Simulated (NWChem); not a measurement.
|  | SMILES | formula | geometry optimised at |
|---|---|---|---|
| A | [SiH2]C[SiH3] | CH7Si2, doublet | B3LYP/6-31G* (spherical d), spin-unrestricted |
| B | [CH](C)N | C2H6N, doublet | PBE0/def2-SVP, spin-unrestricted |
| C | [Si](F)(F)F | SiF3, doublet | PBE0/def2-SVP, spin-unrestricted |
| D | CC([NH])=O | C2H4NO, doublet | PBE0/def2-SVP, spin-unrestricted |

Task: Rank by solvation free energy in water, lowest first, as NWChem gives it at M06-2X/6-31G* with SMD on gas-phase geometries. Flexible species stand in one conformer each, which need not be the lowest.

Result: D (-5.8 kcal/mol), B (-2.2 kcal/mol), C (0.0 kcal/mol), A (2.2 kcal/mol)
